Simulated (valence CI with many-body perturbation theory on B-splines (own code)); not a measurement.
Bh25+: M1 decay

Computed by configuration interaction combined with many-body perturbation theory (CI+MBPT): four valence electrons over a frozen Dirac-Fock core [Xe] 4f14 5d10, a basis of 7 s, 7 p, 7 d, 7 f, 4 g, 2 h functions for each j, with the one-electron correlation potential Σ1, the two-electron term Σ2, the three-electron term Σ3, Breit, model QED; selected CI, second order for the rest, scaled by the run's own slope (own B-spline code, finite nucleus).

No measured levels were compared; by estimate terms of the open shell hold to a few per cent of their energy, and close levels can change places; configurations with another count of f electrons can be misplaced by thousands of cm⁻¹. The start configuration was taken from a lighter ion of the sequence.

Lines 51 to 100 of 120 in falling wavelength, among levels below 37.437 eV, chosen from the decays that carry over 1 % of a level's rate. Wavelengths and rates use the calculated energies, so an error of 2000 cm⁻¹ moves a line at 221.8 nm by 4.4 % and its rate by three times that or more. S is in atomic units (e²a₀⁴ for E2 and M2, e²a₀⁶ for E3), for M1 in squared Bohr magnetons. Weak lines are less certain than strong ones. Lines between different terms over intervals too small for the method are left out, as are lines whose strength nearly cancels. Where a level lies close to another of its J and parity, the split of strength between their lines is uncertain.

Levels are named by their leading jj configuration (3d3/2^4 stands for four electrons in 3d with j = 3/2), which in mixed levels can hold well under half, so a name can repeat and another be missing. Letters in brackets count levels of one name in rising energy.

| λ vac (nm) | Upper | Lower | Type | A (s⁻¹) | S (a.u.) |
| --- | --- | --- | --- | --- | --- |
| 228.7 | (5f7/2^3 6s) J=7 | (5f5/2 5f7/2^2 6s) J=7 [b] | M1 | 9.33e+02 | 6.21e+00 |
| 221.8 | (5f5/2 5f7/2^2 6s) J=5 [a] | (5f5/2^2 5f7/2 6s) J=5 [b] | M1 | 1.17e+03 | 5.23e+00 |
| 220.3 | (5f5/2 5f7/2^2 6s) J=8 [b] | (5f5/2 5f7/2^2 6s) J=7 [a] | M1 | 2.33e+02 | 1.57e+00 |
| 218.2 | (5f7/2^3 6s) J=8 | (5f5/2 5f7/2^2 6s) J=8 [a] | M1 | 9.53e+02 | 6.24e+00 |
| 217.8 | (5f5/2 5f7/2 6s^2) J=5 | (5f5/2^2 6s^2) J=4 | M1 | 2.09e+03 | 8.82e+00 |
| 217.3 | (5f5/2^2 5f7/2 6s) J=2 [c] | (5f5/2^3 6s) J=2 [b] | M1 | 3.18e+02 | 6.04e-01 |
| 217.0 | (5f5/2^2 5f7/2 6s) J=3 [b] | (5f5/2^3 6s) J=2 [a] | M1 | 8.90e+02 | 2.36e+00 |
| 215.9 | (5f5/2^2 5f7/2 6s) J=3 [d] | (5f5/2^3 6s) J=3 | M1 | 5.88e+02 | 1.54e+00 |
| 213.8 | (5f5/2^3 5f7/2) J=4 [a] | (5f5/2^4) J=4 | M1 | 1.52e+03 | 4.94e+00 |
| 213.6 | (5f5/2^2 5f7/2 6s) J=1 [a] | (5f5/2^3 6s) J=1 | M1 | 1.08e+03 | 1.16e+00 |
| 212.1 | (5f5/2 5f7/2^2 6s) J=8 [a] | (5f5/2^2 5f7/2 6s) J=7 [a] | M1 | 7.90e+02 | 4.75e+00 |
| 211.6 | (5f5/2^2 5f7/2^2) J=6 [a] | (5f5/2^3 5f7/2) J=5 [a] | M1 | 3.27e+03 | 1.49e+01 |
| 209.3 | (5f5/2^2 5f7/2 6s) J=1 [b] | (5f5/2^3 6s) J=2 [b] | M1 | 1.73e+02 | 1.77e-01 |
| 204.3 | (5f5/2 5f7/2^2 6s) J=4 [a] | (5f5/2^2 5f7/2 6s) J=3 [a] | M1 | 1.28e+03 | 3.65e+00 |
| 203.6 | (5f5/2^2 5f7/2^2) J=4 [a] | (5f5/2^3 5f7/2) J=4 [a] | M1 | 2.17e+03 | 6.11e+00 |
| 203.3 | (5f5/2^2 5f7/2 6s) J=5 [a] | (5f5/2^3 6s) J=4 | M1 | 2.03e+03 | 6.96e+00 |
| 203.1 | (5f5/2^2 5f7/2^2) J=9 | (5f5/2^3 5f7/2) J=8 | M1 | 1.38e+03 | 8.15e+00 |
| 201.9 | (5f7/2^2 6s^2) J=4 | (5f5/2 5f7/2 6s^2) J=3 | M1 | 1.42e+03 | 3.90e+00 |
| 201.6 | (5f7/2^2 6s^2) J=4 | (5f5/2 5f7/2 6s^2) J=4 | M1 | 1.19e+03 | 3.26e+00 |
| 198.6 | (5f5/2 5f7/2^3) J=7 [a] | (5f5/2^2 5f7/2^2) J=6 [a] | M1 | 3.68e+03 | 1.60e+01 |
| 196.8 | (5f5/2 5f7/2^2 6s) J=7 [b] | (5f5/2^2 5f7/2 6s) J=6 [b] | M1 | 1.08e+03 | 4.59e+00 |
| 194.8 | (5f7/2^2 6s^2) J=2 | (5f5/2 5f7/2 6s^2) J=2 | M1 | 1.73e+03 | 2.37e+00 |
| 194.2 | (5f5/2^2 5f7/2 6s) J=2 [d] | (5f5/2^3 6s) J=3 | M1 | 5.44e+02 | 7.38e-01 |
| 193.1 | (5f5/2 5f7/2^2 6s) J=1 [a] | (5f5/2^2 5f7/2 6s) J=1 [a] | M1 | 1.46e+03 | 1.17e+00 |
| 191.8 | (5f5/2 5f7/2^2 6s) J=6 [b] | (5f5/2^2 5f7/2 6s) J=5 [b] | M1 | 1.24e+03 | 4.20e+00 |
| 191.2 | (5f5/2 5f7/2^2 6s) J=4 [a] | (5f5/2^2 5f7/2 6s) J=4 [a] | M1 | 8.43e+02 | 1.97e+00 |
| 189.3 | (5f5/2^2 5f7/2 6s) J=3 [d] | (5f5/2^3 6s) J=2 [b] | M1 | 6.60e+02 | 1.16e+00 |
| 187.2 | (5f5/2^2 5f7/2^2) J=8 [b] | (5f5/2^3 5f7/2) J=7 | M1 | 7.11e+02 | 2.94e+00 |
| 186.5 | (5f5/2^2 5f7/2 6s) J=5 [b] | (5f5/2^3 6s) J=5 | M1 | 1.20e+03 | 3.17e+00 |
| 185.8 | (5f5/2 5f7/2 6s^2) J=4 | (5f5/2^2 6s^2) J=4 | M1 | 7.21e+02 | 1.54e+00 |
| 185.5 | (5f5/2 5f7/2 6s^2) J=3 | (5f5/2^2 6s^2) J=4 | M1 | 7.26e+01 | 1.20e-01 |
| 182.3 | (5f5/2 5f7/2^2 6s) J=7 [a] | (5f5/2^2 5f7/2 6s) J=6 [a] | M1 | 2.69e+03 | 9.07e+00 |
| 182.0 | (5f5/2^3 5f7/2) J=3 [a] | (5f5/2^4) J=4 | M1 | 4.51e+02 | 7.05e-01 |
| 181.1 | (5f5/2^2 5f7/2 6s) J=2 [c] | (5f5/2^3 6s) J=2 [a] | M1 | 3.15e+02 | 3.48e-01 |
| 180.1 | (5f5/2^2 5f7/2 6s) J=0 | (5f5/2^3 6s) J=1 | M1 | 9.16e+02 | 1.98e-01 |
| 179.2 | (5f5/2 5f7/2^2 6s) J=2 [a] | (5f5/2^2 5f7/2 6s) J=2 [a] | M1 | 1.31e+03 | 1.40e+00 |
| 176.3 | (5f5/2 5f7/2^2 6s) J=6 [a] | (5f5/2^2 5f7/2 6s) J=5 [a] | M1 | 3.18e+03 | 8.41e+00 |
| 175.5 | (5f5/2^2 5f7/2 6s) J=1 [b] | (5f5/2^3 6s) J=2 [a] | M1 | 4.20e+02 | 2.53e-01 |
| 173.9 | (5f7/2^2 6s^2) J=4 | (5f5/2 5f7/2 6s^2) J=5 | M1 | 1.83e+02 | 3.21e-01 |
| 173.5 | (5f7/2^3 6s) J=8 | (5f5/2 5f7/2^2 6s) J=7 [a] | M1 | 2.11e+03 | 6.93e+00 |
| 172.4 | (5f5/2^2 5f7/2 6s) J=2 [d] | (5f5/2^3 6s) J=2 [b] | M1 | 4.77e+02 | 4.54e-01 |
| 170.3 | (5f7/2^2 6s^2) J=6 | (5f5/2 5f7/2 6s^2) J=5 | M1 | 2.22e+03 | 5.30e+00 |
| 169.6 | (5f5/2 5f7/2^2 6s) J=7 [b] | (5f5/2^2 5f7/2 6s) J=7 [a] | M1 | 3.97e+01 | 1.08e-01 |
| 168.2 | (5f5/2 5f7/2^2 6s) J=8 [b] | (5f5/2^2 5f7/2 6s) J=7 [b] | M1 | 6.74e+02 | 2.02e+00 |
| 168.1 | (5f5/2^2 5f7/2 6s) J=4 [a] | (5f5/2^3 6s) J=4 | M1 | 1.31e+03 | 2.08e+00 |
| 168.0 | (5f5/2 5f7/2^2 6s) J=4 [b] | (5f5/2^2 5f7/2 6s) J=4 [a] | M1 | 6.02e+02 | 9.53e-01 |
| 167.6 | (5f5/2 5f7/2^2 6s) J=9 | (5f5/2^2 5f7/2 6s) J=8 | M1 | 7.78e+02 | 2.58e+00 |
| 167.5 | (5f5/2 5f7/2^3) J=10 | (5f5/2^2 5f7/2^2) J=9 | M1 | 1.59e+03 | 5.83e+00 |
| 167.1 | (5f5/2 5f7/2 6s^2) J=2 | (5f5/2^2 6s^2) J=2 | M1 | 1.28e+03 | 1.10e+00 |
| 166.9 | (5f5/2^2 5f7/2 6s) J=2 [c] | (5f5/2^3 6s) J=1 | M1 | 5.44e+02 | 4.69e-01 |

Timing: the run behind this took 8.8 min of wall time on one thread of Intel Xeon at 2.3 GHz. The host was shared with other jobs.
